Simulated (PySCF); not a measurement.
NMR parameters of Rh(SiH3)(CO)4

Rh(SiH3)(CO)4, C4H3O4RhSi, point group Cs.

Bonds: Rh1-Si2 2.445 Å, Rh1-C6 1.954 Å, Rh1-C8 1.937 Å, Rh1-C10 1.935 Å, Rh1-C12 1.935 Å, C6-O7 1.136 Å, C8-O9 1.140 Å, C10-O11 1.140 Å, C12-O13 1.140 Å. Si2 carries H3, H4, H5.

GIAO calculations in PySCF 2.14 on the PBE0-D3(BJ)/def2-SVP structure: isolated species, scalar relativity only through the core potential, equivalent atoms averaged; basis pcSseg-1 (def2-TZVP on Rh).

**Question.** Give the isotropic shieldings (ppm) with B3LYP, PBE0.

**Answer.** 
```json
{"atoms": "Si2", "environment": "silicon bonded to Rh, 3 H", "B3LYP": "388.1", "PBE0": "406.1"}
{"atoms": "O7/O9/O11/O13", "environment": "oxygen bonded to C", "B3LYP": "-96.2", "PBE0": "-94.8"}
{"atoms": "C6/C8/C10/C12", "environment": "carbon bonded to O, Rh", "B3LYP": "-32.2", "PBE0": "-27.4"}
{"atoms": "H3/H4/H5", "environment": "hydrogen on a silicon bonded to Rh", "B3LYP": "27.17", "PBE0": "26.99"}
{"atoms": "HOMO–LUMO gap (eV)", "environment": "–", "B3LYP": "5.92", "PBE0": "6.38"}
```

**Question.** And the chemical shifts, against references computed in the same way?

**Answer.** 
| atoms | nucleus, reference | B3LYP | PBE0 |
| --- | --- | --- | --- |
| Si2 | $^{29}$Si, TMS | -50.2 | -54.1 |
| O7/O9/O11/O13 | $^{17}$O, H2O | 430.3 | 429.4 |
| C6/C8/C10/C12 | $^{13}$C, TMS | 211.5 | 211.8 |
| H3/H4/H5 | $^{1}$H, TMS | 4.21 | 4.27 |

**Question.** Which part of the shielding of Si2 depends on the functional?

**Answer.** Diamagnetic: B3LYP 878, PBE0 878 ppm; paramagnetic: B3LYP -490, PBE0 -472 ppm. The diamagnetic part, set mainly by inner electrons, hardly moves; the paramagnetic part goes with low-lying magnetically allowed excitations and carries the spread.

Rh is described by an effective core potential, so it has no shielding of its own here; spin–orbit effects on the atoms bonded to it, which can be large, are absent, and the values of these neighbours are rough. The averaged O atoms aren't alike in the static structure (σ from -111 to -91 ppm); the average presumes fast exchange among these sites. Unscaled 17O shifts of doubly bonded oxygen tend to come out too high, by tens of ppm or more. Experimental scales use liquid or dissolved standards, which lie at an offset from isolated H2O (liquid H2O: subtract about 36 ppm).

Wall time of the runs with 13 atoms in the input: B3LYP/pcSseg-1 Rh:def2-TZVP NMR shielding, 38 s; PBE0/pcSseg-1 Rh:def2-TZVP NMR shielding, 56 s. They ran on one thread of Arm Neoverse V1. The times give a sense of scale, and aren't a controlled comparison. The hosts were shared with other jobs, which can slow a run.
